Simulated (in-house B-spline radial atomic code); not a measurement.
# Ra⁴⁺: [Xe] 4f14 5d10 6s2 6p4

Computed with a B-spline radial code for spherical atoms: Dirac-Kohn-Sham BLYP, spherical fractional occupations, Fermi nucleus of rms radius 5.7211 fm.

Effective charges: Z_r = [3n² - l(l+1)]/(2<r>) from the radius, Z_e = n√(-2ε) from the energy, and Slater's rules. Values are occupation-weighted means over j. An effective charge above Z reflects the relativistic contraction of the inner shells.

```tsv
shell	electrons	ε (eV)	<r> (bohr)	Z_r	Z_e	Slater
1s	2	-103950	0.01457	102.96	87.41	87.70
2s	2	-19116	0.06046	99.23	74.97	83.85
2p	6	-16372	0.05566	89.82	69.38	83.85
3s	2	-4769	0.1572	85.86	56.17	76.75
3p	6	-3984	0.1597	78.27	51.34	76.75
3d	10	-3145.6	0.1463	71.79	45.62	66.85
4s	2	-1197.7	0.3438	69.81	37.53	60.25
4p	6	-936.85	0.3667	62.72	33.19	60.25
4d	10	-627.6	0.3844	54.62	27.17	48.85
4f	14	-308.6	0.3882	46.37	19.05	37.45
5s	2	-278.3	0.732	51.23	22.61	30.35
5p	6	-199.2	0.8213	44.44	19.13	30.35
5d	10	-105.62	0.9925	34.76	13.93	16.85
6s	2	-69.627	1.625	33.23	13.57	10.95
6p	4	-50.197	1.934	27.40	11.52	10.95
```

The least bound orbital is 6p3/2 at -47.96 eV, and it is also the most diffuse (<r> = 1.998 bohr).

Spin-orbit splittings of the orbital energies (j = l + 1/2 above j = l - 1/2 when positive): 2p 3076 eV, 3p 700.1 eV, 3d 145.2 eV, 4p 178.3 eV, 4d 33.12 eV, 4f 8.235 eV, 5p 39.24 eV, 5d 5.608 eV, 6p 6.725 eV.

For the 1s electron the small component carries 11.5 % of the norm, the zero-frequency Breit interaction raises the level by 437.8 eV, self-energy by 293.3 eV, and vacuum polarisation lowers it by 68.64 eV.

Time and hardware: the run behind this needed 2.1 s of wall time on one thread (processor not recorded).
